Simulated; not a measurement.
The same ligand exchange along the group B, Al, Ga, In.

Program: an electronic-structure code. Geometries: PBE0-D4/def2-TZVP. ΔE: electronic, gas phase. CCSD(T)/CBS is the MP2 limit (def2-TZVPP, def2-QZVPP) plus CCSD(T) − MP2 in def2-TZVPP, frozen cores. This one scheme is used for every species. DFT in def2-TZVPP. Elements past krypton have def2 core potentials. For Ga, In outer-core shells are correlated without core-valence functions, which leaves a few kJ/mol of doubt a bond. Scalar relativity is left out up to krypton. One conformer a species, not always the lowest.

| reaction | HF/CBS(def2) (kJ/mol) | revPBE-D4 (kJ/mol) | B97M-V (kJ/mol) | PBE-D4 (kJ/mol) | CCSD(T)/CBS(def2) (kJ/mol) |
| --- | --- | --- | --- | --- | --- |
| `CB(N)N` + CH₃OH → `COB(N)N` + CH₄ | -121 | -103 | -116 | -104 | -109 |
| `[CH3][Al]([NH2])[NH2]` + CH₃OH → `C[O][Al]([NH2])[NH2]` + CH₄ | -147 | -123 | -134 | -122 | -132 |
| `[CH3][Ga]([NH2])[NH2]` + CH₃OH → `C[O][Ga]([NH2])[NH2]` + CH₄ | -72 | -60 | -68 | -58 | -59 |
| `[CH3][In]([NH2])[NH2]` + CH₃OH → `C[O][In]([NH2])[NH2]` + CH₄ | -44 | -45 | -53 | -43 | -43 |

Largest T1 diagnostic: 0.015, for `C[O][In]([NH2])[NH2]`.

Wall times of runs on species here (5 to 12 atoms): revPBE-D4/def2-TZVPP single point (10 runs), 0.25 to 10 s each; PBE0-D4/def2-TZVP vibrational analysis (10 runs), 1.7 s to 8.5 min each. They ran on 2 to 4 threads of various AMD EPYC, Arm Neoverse and Intel Xeon processors (where recorded). Some hosts were shared, and the program was a development build.
